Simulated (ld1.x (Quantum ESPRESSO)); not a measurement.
iodine: variants of one RRKJ potential

Base potential:

ld1.x (Quantum ESPRESSO) 7.5 input, shortened:

```
&input
   title='I', zed=53., rel=1, dft='PBE', iswitch=3,
   config='[Kr] 4d10 4f-2 5s2 5p5'
 /
 &inputp
   pseudotype=2, tm=.false., rho0=0.01, lloc=1,
   nlcc=.true., new_core_ps=.true.
 /
4
4S  1  0   2.00   0.00  1.10  1.10  0.0
4D  3  2  10.00   0.00  1.05  1.05  0.0
4F  4  3  -2.00   0.20  1.40  1.40  0.0
4P  2  1   6.00   0.00  1.30  1.30  0.0
 &test
   configts(1)='4s2 4p6 4d10 5s2 5p5'
 /
```

Occupied shells without a wave of their own: 5p, 5s. They enter only through the test configuration that unscreens the potential, and ld1.x also counts them in the model core charge.

Cutoffs, loose and tight: the cutoffs (Ry, on a coarse ladder) from which the occupation-weighted sum of valence levels, in a spherical-Bessel basis at the reference potential, stays within 10 and 1 mRy of its value at 400 Ry. They do not see the model core or the augmentation charge, which bear on the density cutoff. Test errors are all-electron minus pseudo excitation energies from the reference, over the configurations 4s2 4p6 4d10 5s2 5p4; 4s2 4p6 4d10 5s2 5p3; 4s2 4p6 4d10 5s2 5p2; 4s2 4p6 4d9 5s2 5p5; 4s2 4p6 4d10 5s1 5p5; 4s2 4p6 4d10 5s2 5p4.5; 4s2 4p5 4d10 5s2 5p5. A dash means not determined; rows that change the core or the reference have their own tests.

With those shells counted twice in exchange and correlation these files are broken, and their errors move erratically; no question is asked of them.

| change | outcome | cutoff, loose | cutoff, tight | bound ghosts | largest test error (meV) |
| --- | --- | --- | --- | --- | --- |
| base | generated, misses its reference levels by 1.15 eV | 120 Ry | 230 Ry | none | -5866 |
| wave 4f channel at 0.2 Ry: rc 1.40 bohr becomes 4f channel at 0.2 Ry: rc 1.76 bohr | generated, misses its reference levels by 1.15 eV | 120 Ry | 230 Ry | none | -5866 |
| wave 4f channel at 0.2 Ry: rc 1.40 bohr becomes 4f channel at 2.76 Ry: rc 1.40 bohr | generated, misses its reference levels by 1.15 eV | 120 Ry | 230 Ry | none | -5866 |
| wave 4s (bound): rc 1.10 bohr becomes 4s (bound): rc 1.56 bohr | failed: run_pseudo: Errors in PS-KS equation | – | – | – | – |
| reference 4s2 4p6 4d10 5s2 5p2 | generated, misses its reference levels by 1.39 eV | 120 Ry | 230 Ry | none | +3245 |
| all radii but the core radius scaled by about 0.76 (s 0.84, p 1.00, d 0.80, f 1.06 bohr) | generated, misses its reference levels by 0.26 eV | 260 Ry | over 300 Ry | none | -2413 |
| functional LDA (PZ) | generated, misses its reference levels by 1.16 eV | 120 Ry | 230 Ry | none | -5817 |
| wave 4p (bound): rc 1.30 bohr becomes 4p (bound): rc 1.86 bohr | generated, misses its reference levels by 0.95 eV | 120 Ry | 230 Ry | none | -2924 |
| local potential the s channel | generated, misses its reference levels by 3.79 eV | 160 Ry | 260 Ry | none | -8822 |

Cost: 9 timed runs behind this (1 unconverged or failed) lasted 0.67 to 2.7 s of wall time each (median 1.6 s), on one thread (processor not recorded).
